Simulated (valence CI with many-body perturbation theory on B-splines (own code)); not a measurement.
Forbidden lines of Cm90+

Computed by valence CI with perturbative core correlation (CI+MBPT): four valence electrons over a frozen Dirac-Fock core [He], a basis of 11 s, 11 p, 10 d, 8 f, 5 g, 2 h functions for each j, with the one-electron correlation potential Σ1, the two-electron term Σ2, the three-electron term Σ3, Breit, model QED; selected CI, second order for the rest, scaled by the run's own slope (own B-spline code, finite nucleus).

No measured spectrum was set against this ion. As an estimate, large intervals hold to a few tenths of a per cent, small ones and those within an open d or f shell to about a per cent. Among the levels kept, up to 990 cm⁻¹ of a level comes from second order outside the variational space, and about a tenth of that is noise between levels of different J, which matters for small intervals.

Lines 1 to 50 of 100 in falling wavelength, among levels below 28922 eV, chosen from the decays that carry over 1 % of a level's rate. Wavelengths and rates use the calculated energies. Electric multipoles are in the length gauge, E1 and E2 with the static RPA response of the core. Weak lines are less certain than strong ones. Lines between different terms over intervals too small for the method are left out, as are lines whose strength nearly cancels. The highest levels of a list are the least certain.

Levels are named by their leading jj configuration (3d3/2^4 stands for four electrons in 3d with j = 3/2), which in mixed levels can hold well under half, so a name can repeat and another be missing. Letters in brackets count levels of one name in rising energy.

```
λ vac (Å)                           Upper                       Lower  Type   A (s⁻¹)  Branch %
    2.530      (2s 2p1/2 2p3/2^2) J=2 [a]      (2s 2p1/2^2 2p3/2) J=2    M1  7.71e+11       1.6
    2.513          (2s^2 2p1/2 2p3/2) J=1          (2s^2 2p1/2^2) J=0    M1  6.77e+11     100.0
    2.505          (2s^2 2p1/2 2p3/2) J=2          (2s^2 2p1/2^2) J=0    E2  1.16e+10     100.0
    2.487          (2s^2 2p3/2 3p1/2) J=1      (2s^2 2p1/2 3p1/2) J=0    M1  3.49e+11       1.1
    2.483              (2s^2 2p3/2^2) J=2      (2s^2 2p1/2 2p3/2) J=2    M1  5.22e+11      23.0
    2.475              (2s^2 2p3/2^2) J=2      (2s^2 2p1/2 2p3/2) J=1    M1  5.18e+11      22.8
    2.473          (2s^2 2p3/2 3p3/2) J=3      (2s^2 2p1/2 3p3/2) J=2    M1  5.30e+11       1.0
    2.471          (2s^2 2p3/2 3d5/2) J=4      (2s^2 2p1/2 3d5/2) J=3    M1  5.18e+11      11.1
    2.447          (2s^2 2p3/2 3p1/2) J=2      (2s^2 2p1/2 3p1/2) J=1    M1  5.29e+11       1.8
    2.437              (2s^2 2p3/2^2) J=0      (2s^2 2p1/2 2p3/2) J=2    E2  3.29e+10       1.4
    2.430              (2s^2 2p3/2^2) J=0      (2s^2 2p1/2 2p3/2) J=1    M1  1.08e+12      45.5
    2.292          (2s 2p1/2^2 2p3/2) J=2          (2s^2 2p1/2^2) J=0    M2  2.34e+09       3.4
   0.8349          (2s 2p1/2^2 3p1/2) J=0      (2s 2p1/2^2 2p3/2) J=1    M1  9.56e+11       4.9
   0.8291          (2s^2 2p3/2 3p1/2) J=2          (2s^2 2p3/2^2) J=0    E2  2.61e+12       8.7
   0.8280          (2s^2 2p1/2 3p1/2) J=1      (2s^2 2p1/2 2p3/2) J=2    E2  6.75e+12      43.4
   0.8280          (2s^2 2p1/2 3p1/2) J=1      (2s^2 2p1/2 2p3/2) J=2    M1  8.12e+11       5.2
   0.8278          (2s 2p1/2^2 3p1/2) J=0      (2s 2p1/2^2 2p3/2) J=2    E2  1.35e+13      69.6
   0.8271          (2s^2 2p1/2 3p1/2) J=1      (2s^2 2p1/2 2p3/2) J=1    E2  6.76e+12      43.5
   0.8271          (2s^2 2p1/2 3p1/2) J=1      (2s^2 2p1/2 2p3/2) J=1    M1  1.64e+11       1.1
   0.8240          (2s^2 2p3/2 3p1/2) J=2          (2s^2 2p3/2^2) J=2    E2  9.46e+12      31.5
   0.8240          (2s^2 2p3/2 3p1/2) J=2          (2s^2 2p3/2^2) J=2    M1  4.86e+11       1.6
   0.8240          (2s^2 2p3/2 3p1/2) J=1          (2s^2 2p3/2^2) J=2    E2  6.80e+12      21.0
   0.8240          (2s^2 2p3/2 3p1/2) J=1          (2s^2 2p3/2^2) J=2    M1  8.07e+11       2.5
   0.8235          (2s^2 2p1/2 3p1/2) J=0      (2s^2 2p1/2 2p3/2) J=2    E2  1.35e+13      50.5
   0.8227          (2s^2 2p1/2 3p1/2) J=0      (2s^2 2p1/2 2p3/2) J=1    M1  9.43e+11       3.5
   0.7611      (2s 2p1/2 2p3/2 3p3/2) J=4  (2s 2p1/2 2p3/2^2) J=2 [b]    E2  5.99e+11       1.7
   0.7545      (2s 2p1/2 2p3/2 3p3/2) J=4      (2s 2p1/2 2p3/2^2) J=3    E2  4.64e+12      13.2
   0.7542          (2s^2 2p3/2 3p3/2) J=2          (2s^2 2p3/2^2) J=0    E2  2.91e+12       5.5
   0.7541  (2s 2p1/2 2p3/2 3p3/2) J=3 [a]  (2s 2p1/2 2p3/2^2) J=2 [a]    E2  4.68e+12       4.7
   0.7541  (2s 2p1/2 2p3/2 3p3/2) J=0 [b]  (2s 2p1/2 2p3/2^2) J=2 [b]    E2  8.23e+12       3.9
   0.7535       (2p1/2^2 2p3/2 3p3/2) J=0       (2p1/2^2 2p3/2^2) J=2    E2  1.39e+13       1.2
   0.7529          (2s^2 2p1/2 3p3/2) J=2      (2s^2 2p1/2 2p3/2) J=2    E2  5.03e+12      12.8
   0.7528          (2s^2 2p1/2 3p3/2) J=1      (2s^2 2p1/2 2p3/2) J=2    E2  3.61e+12      11.0
   0.7522          (2s^2 2p1/2 3p3/2) J=2      (2s^2 2p1/2 2p3/2) J=1    E2  2.18e+12       5.5
   0.7521          (2s^2 2p1/2 3p3/2) J=1      (2s^2 2p1/2 2p3/2) J=1    E2  3.64e+12      11.1
   0.7520          (2s^2 2p3/2 3p3/2) J=3          (2s^2 2p3/2^2) J=2    E2  5.78e+12      11.2
   0.7519          (2s^2 2p3/2 3p3/2) J=1          (2s^2 2p3/2^2) J=2    E2  5.78e+12      10.9
   0.7502          (2s^2 2p3/2 3d5/2) J=4      (2s 2p1/2 2p3/2^2) J=3    E2  8.75e+10       1.9
   0.7482          (2s^2 2p3/2 3p3/2) J=0          (2s^2 2p3/2^2) J=2    E2  1.45e+13      22.5
   0.7345      (2s 2p1/2 2p3/2 3d5/2) J=5      (2s 2p1/2 2p3/2^2) J=3    M2  6.82e+11      51.4
   0.7345      (2s 2p1/2 2p3/2 3d5/2) J=5      (2s 2p1/2 2p3/2^2) J=3    E3  4.03e+10       3.0
   0.7319          (2s^2 2p3/2 3d5/2) J=4          (2s^2 2p3/2^2) J=2    M2  6.71e+11      14.4
   0.7319          (2s^2 2p3/2 3d5/2) J=4          (2s^2 2p3/2^2) J=2    E3  5.07e+10       1.1
   0.5809  (2s 2p1/2 2p3/2 3p3/2) J=3 [a]      (2s 2p1/2^2 2p3/2) J=2    E2  2.06e+12       2.1
   0.5799      (2s 2p1/2 2p3/2 3p3/2) J=4      (2s 2p1/2^2 2p3/2) J=2    E2  6.89e+12      19.6
   0.5789          (2s^2 2p1/2 3p3/2) J=2          (2s^2 2p1/2^2) J=0    E2  7.41e+12      18.8
   0.5789          (2s^2 2p1/2 3p3/2) J=1          (2s^2 2p1/2^2) J=0    M1  6.49e+11       2.0
   0.5774          (2s^2 2p3/2 3d5/2) J=4      (2s 2p1/2^2 2p3/2) J=2    E2  1.25e+12      26.7
   0.5772          (2s^2 2p3/2 3p3/2) J=3      (2s^2 2p1/2 2p3/2) J=2    E2  3.79e+12       7.3
   0.5771          (2s^2 2p3/2 3p3/2) J=1      (2s^2 2p1/2 2p3/2) J=2    E2  8.25e+12      15.5
```

The run behind this took 2.2 min of wall time on one thread of Intel Xeon Platinum 8259CL (Skylake/Cascade Lake). The host was shared with other jobs.
